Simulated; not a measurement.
Reaction (substitution at a C–O bond): `C[O][Ga]([O]C)[O]C` + `COB(O)Cl` → `COB(Cl)OC` + `C[O][Ga]([OH])[O]C`

Gas-phase electronic energies from the program, PBE0-D4/def2-TZVP geometries. CCSD(T)/CBS adds triple-zeta CCSD(T) − MP2 to the extrapolated MP2 energy (def2 sets, frozen cores). This one scheme is used for every species. Functionals use def2-TZVPP. For Ga outer-core shells are correlated without core-valence functions, which leaves a few kJ/mol of doubt a bond. Scalar relativity is left out up to krypton. Each species was taken in one conformer, which may not be the lowest.

```
             level  ΔE (kJ/mol)
            PBE-D4         -8.5
         r2SCAN-D4         -9.4
           PBE0-D4         -8.7
           ωB97M-V        -10.3
     HF/def2-TZVPP         -9.0
    MP2/def2-QZVPP        -11.2
SCS-MP2/def2-QZVPP        -10.9
      HF/CBS(def2)         -9.3
```

**Question.** What does CCSD(T)/CBS give? (An estimate is asked.)

**Answer.** The program gave: -10.9 kJ/mol. The listed levels differ from it by 2.4, 1.5, 2.2, 0.6, 1.9, -0.3, 0.0, 1.6 kJ/mol.

Largest T1 diagnostic among the species: 0.014.

CCSD(T)/CBS has its own doubt, a few kJ/mol and more with outer-core shells, so smaller differences from it don't rank the levels.

Wall-clock times of runs on species here: PBE0-D4/def2-TZVP vibrational analysis (2 runs), 2.2 to 3.7 min each. They ran on 2 to 4 threads of AMD EPYC 7R13 or Arm Neoverse V2, plus one NVIDIA H100 GPU for one of the runs. Shared hosts and GPUs; development build.
